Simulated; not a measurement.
Values are calculated unless marked as measured or tabulated.
Pt3+, 75 electrons, occupied as [Xe] 4f14 5d6.5 6p0.5 (fractional occupations, a model configuration). Level of theory: scalar-relativistic Kohn-Sham, PBE, spin-polarised, spherical densities, point nucleus; open shells are filled with parallel spins first (spin-orbit coupling, left out, can overturn this in heavy ions) (a radial shooting solver on a logarithmic mesh with Libxc functionals).

Local quantities along the radius. ELF = 1/(1 + alpha^2) is the electron localisation function; alpha = (tau - tau_W)/tau_unif compares the Pauli kinetic energy density with that of the uniform gas (summed over spins); -r V(r) is the screened charge that the Kohn-Sham potential of spin up presents (atomic units); 4 pi r^2 rho is in e/bohr; s = |grad rho|/(2 (3 pi^2)^(1/3) rho^(4/3)) is the reduced gradient. tau is taken from the large components.

r (bohr),ELF,alpha,-r V(r),4 pi r^2 rho,s
0.001859,0.999,0.02822,77.11,23.78,0.6916
0.002147,0.999,0.03044,76.97,28.79,0.6618
0.0025,0.999,0.03344,76.79,34.96,0.6368
0.00291,0.999,0.03731,76.58,42.06,0.6180
0.003388,0.998,0.04238,76.34,50.07,0.6052
0.003944,0.998,0.04912,76.06,58.87,0.5981
0.004592,0.997,0.05824,75.74,68.25,0.5966
0.005345,0.995,0.07086,75.38,77.85,0.6009
0.006223,0.992,0.08872,74.96,87.14,0.6108
0.007245,0.987,0.1147,74.47,95.48,0.6265
0.008434,0.977,0.1535,73.93,102.1,0.6477
0.009818,0.957,0.2128,73.30,106.4,0.6732
0.01143,0.915,0.3054,72.59,107.9,0.7004
0.01331,0.832,0.4497,71.79,106.6,0.7231
0.01549,0.692,0.6667,70.89,103.0,0.7297
0.01803,0.521,0.9582,69.87,98.75,0.7024
0.02099,0.387,1.259,68.73,95.83,0.6249
0.02425,0.333,1.415,67.52,96.40,0.5095
0.02823,0.361,1.330,66.12,102.1,0.3825
0.03286,0.467,1.069,64.59,113.2,0.2999
0.03825,0.605,0.8085,62.90,127.2,0.2808
0.04453,0.707,0.6430,61.03,139.8,0.3120
0.05184,0.742,0.5889,58.99,145.8,0.3713
0.06036,0.700,0.6543,56.76,142.1,0.4376
0.07026,0.571,0.8668,54.34,130.7,0.4802
0.0818,0.411,1.197,51.75,118.2,0.4519
0.09523,0.346,1.374,48.99,113.0,0.3367
0.1109,0.427,1.158,46.12,118.7,0.2277
0.1291,0.593,0.8288,43.14,130.1,0.2174
0.1502,0.705,0.6466,40.02,134.9,0.2913
0.1749,0.700,0.6551,36.82,124.1,0.4037
0.2036,0.542,0.9188,33.55,100.8,0.4995
0.237,0.322,1.452,30.23,79.43,0.4606
0.2738,0.290,1.564,27.12,72.69,0.2662
0.3187,0.474,1.053,23.96,79.17,0.1540
0.371,0.665,0.7090,20.86,86.56,0.2103
0.4319,0.716,0.6295,17.93,82.46,0.3302
0.5028,0.650,0.7339,15.29,66.16,0.4631
0.5854,0.487,1.026,12.97,46.51,0.5682
0.6815,0.342,1.388,10.98,31.96,0.5688
0.7933,0.351,1.360,9.324,24.36,0.4686
0.9236,0.504,0.9921,7.971,20.60,0.4234
1.075,0.636,0.7571,6.836,17.24,0.4867
1.252,0.650,0.7342,5.909,13.14,0.6160
1.457,0.565,0.8769,5.188,8.914,0.7863
1.696,0.420,1.176,4.647,5.441,0.9947
1.975,0.270,1.644,4.250,3.049,1.248
2.299,0.163,2.270,3.962,1.602,1.559
2.676,0.102,2.968,3.756,0.8011,1.956
3.091,0.073,3.567,3.614,0.3972,2.475
3.598,0.055,4.138,3.514,0.1767,3.346
4.189,0.038,5.057,3.457,0.06950,4.938
4.877,0.018,7.434,3.393,0.02232,8.134
5.677,0.005,14.51,3.286,0.005365,15.04
6.609,0.001,39.12,3.172,0.0008970,31.36

On this mesh the ELF has minima near r = 0.024, 0.095, 0.27, 0.68 bohr, which separate the shells, and maxima near 0.052 (0.74), 0.15 (0.71), 0.43 (0.72), 1.3 (0.65).

Timing: the calculation behind this needed 0.31 s (wall time) on one thread of Arm Neoverse V2. The host was shared with other jobs.
